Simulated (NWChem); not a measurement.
|  | SMILES | formula | geometry optimised at |
|---|---|---|---|
| A | I[SiH](I)F | SiHI2F | PBE-D3(BJ)/def2-SVP |
| B | [NH2][Be][SH] | BeNH3S | B3LYP/6-31G* (spherical d) |
| C | CO[Se][SiH3] | CH6OSeSi | PBE-D3(BJ)/def2-SVP |
| D | [CH3][Sn]([F])([F])[F] | CH3F3Sn | PBE-D3(BJ)/def2-SVP |

Rank by dipole moment, lowest first, as NWChem gives it at LC-wPBE (HJS exchange hole, range parameter 0.4 per bohr)/def2-SVP; def2 core potentials past Kr. Flexible species stand in one conformer each, which need not be the lowest.

A (1.12 D), C (1.60 D), B (2.47 D), D (4.66 D)
